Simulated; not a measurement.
Ta+, configuration [Xe] 4f14 5d3 6s1.

Method: scalar-relativistic Kohn-Sham, TASK exchange with Perdew-Wang LDA correlation, spin-polarised, spherical densities, finite nucleus; open shells are filled with parallel spins first (spin-orbit coupling, left out, can overturn this in heavy ions); meta-GGA in the generalised Kohn-Sham scheme; Fermi nuclear charge, rms radius 5.3507 fm; computed with a radial shooting solver on a logarithmic mesh with Libxc functionals.

Energy parts (hartree):
total: -15601.6797
kinetic: 17135.4481
electron-nucleus: -38514.6692
Hartree: 6090.5444
exchange-correlation: -313.0031

Orbitals (lengths in bohr, moments of r in powers of bohr; <r^-3> diverges for s and p1/2; r(90%) holds 90 % of the orbital's charge):
| orbital | occ. | eigenvalue (hartree) | <r^4> | <r^-3> | <r^2> | r(90%) |
|---|---|---|---|---|---|---|
| 1s down | 1 | -2478.709 | 6.225e-07 | - | 0.0004794 | 0.0340 |
| 1s up | 1 | -2478.709 | 6.225e-07 | - | 0.0004794 | 0.0340 |
| 2s up | 1 | -427.2951 | 0.00009421 | - | 0.007387 | 0.123 |
| 2s down | 1 | -427.2886 | 0.00009421 | - | 0.007387 | 0.123 |
| 2p up | 3 | -374.5118 | 0.00007355 | 18730 | 0.006092 | 0.115 |
| 2p down | 3 | -374.5068 | 0.00007354 | 18730 | 0.006092 | 0.115 |
| 3s up | 1 | -98.47934 | 0.003480 | - | 0.04803 | 0.301 |
| 3s down | 1 | -98.47869 | 0.003480 | - | 0.04803 | 0.301 |
| 3p up | 3 | -82.72497 | 0.003731 | 4171 | 0.04873 | 0.307 |
| 3p down | 3 | -82.72413 | 0.003731 | 4171 | 0.04873 | 0.307 |
| 3d up | 5 | -64.26457 | 0.002892 | 537.2 | 0.04046 | 0.288 |
| 3d down | 5 | -64.26126 | 0.002892 | 537.2 | 0.04046 | 0.288 |
| 4s up | 1 | -20.50160 | 0.08300 | - | 0.2388 | 0.661 |
| 4s down | 1 | -20.49882 | 0.08303 | - | 0.2388 | 0.661 |
| 4p up | 3 | -15.30440 | 0.1106 | 963.3 | 0.2718 | 0.711 |
| 4p down | 3 | -15.30195 | 0.1106 | 963.0 | 0.2718 | 0.711 |
| 4d up | 5 | -8.60944 | 0.1655 | 105.8 | 0.3187 | 0.787 |
| 4d down | 5 | -8.60577 | 0.1651 | 105.8 | 0.3185 | 0.786 |
| 5s up | 1 | -3.09452 | 2.899 | - | 1.389 | 1.60 |
| 5s down | 1 | -3.05216 | 2.734 | - | 1.359 | 1.58 |
| 5p up | 3 | -1.82358 | 6.018 | 133.2 | 1.947 | 1.92 |
| 5p down | 3 | -1.74597 | 5.156 | 141.2 | 1.832 | 1.85 |
| 4f up | 7 | -1.18237 | 0.7197 | 17.25 | 0.5258 | 1.08 |
| 4f down | 7 | -1.16783 | 0.6284 | 17.45 | 0.5059 | 1.05 |
| 6s up | 1 | -0.48400 | 138.0 | - | 9.674 | 4.23 |
| 5d up | 3 | -0.42460 | 47.39 | 6.331 | 5.036 | 3.25 |

The highest occupied level is 5d up at -11.554 eV. The electron density at the nucleus is 1.4e+06 e/bohr^3 (large components only). Spin moment in Bohr magnetons: 4. For comparison, the ionisation energy in NIST's Atomic Spectra Database is 16.2 eV (semi-empirical). In exact Kohn-Sham theory the highest level is minus the ionisation energy, but local and semilocal functionals leave it too shallow, through self-interaction and a potential that decays too fast; potentials with the right tail come closer. Summed over all electrons, <r^2> = 52.23 bohr^2, which gives a Langevin (diamagnetic) susceptibility term of -41.4 x 10^-6 cm^3/mol.

The run behind this took 0.31 s on one thread (processor not recorded).
